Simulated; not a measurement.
Total energies of AlEt2(OiPr) (C₇H₁₇AlO) from the program at PBE0-D4/def2-TZVP, gas phase (1 Eh = 27.2114 eV = 2625.5 kJ/mol). The reference geometry is relaxed at PBE-D4/def2-SVP.

| state | geometry | energy (Eh) |
| --- | --- | --- |
| charge 0 singlet | reference | -594.30531 |
| charge 1 doublet | reference | -593.98995 |
| charge 1 doublet | relaxed at PBE-D4/def2-SVP | -594.00505 |
| free Al atom (doublet) | – | -242.24894 |
| free C atom (triplet) | – | -37.80537 |
| free H atom (doublet) | – | -0.50104 |
| free O atom (triplet) | – | -75.01860 |

Q: Work out the vertical ionisation energy to the doublet.

A: E(charge 1 doublet) − E(charge 0 singlet) = -593.98995 − (-594.30531) = 0.31536 Eh = 8.58 eV. For comparison, −ε of the highest occupied level is 6.89 eV at this level, 1.69 eV less.

Q: How much does the charge 1 doublet relax, and what is the adiabatic ionisation energy?

A: Relaxation: -593.98995 − (-594.00505) = 0.01510 Eh = 0.41 eV. Adiabatic ionisation energy: 0.30026 Eh = 8.17 eV, without zero-point energy. 

Q: What is the binding energy per atom against free atoms?

A: Atoms: 1 × (-242.24894) + 7 × (-37.80537) + 17 × (-0.50104) + 1 × (-75.01860) = -590.42281 Eh. Binding: -590.42281 − (-594.30531) = 3.88250 Eh = 105.65 eV, or 4.06 eV for each of 26 atoms (no zero-point energy, no counterpoise term).

Timing: 3 timed runs behind this (PBE0-D4/def2-TZVP single point; inputs of 26 atoms) needed 3.3 to 5.5 s of wall time each, on one NVIDIA H100 GPU, with 2 threads of AMD EPYC 7R13. Launch command: `dft run in.yaml --threads 2 --pin off --events-out ev --progress --plain --max-ram 22528MiB --backend cuda --devices 0, --max-vram 18GiB`. The hosts and some GPUs were shared with other jobs. The program was a development build.
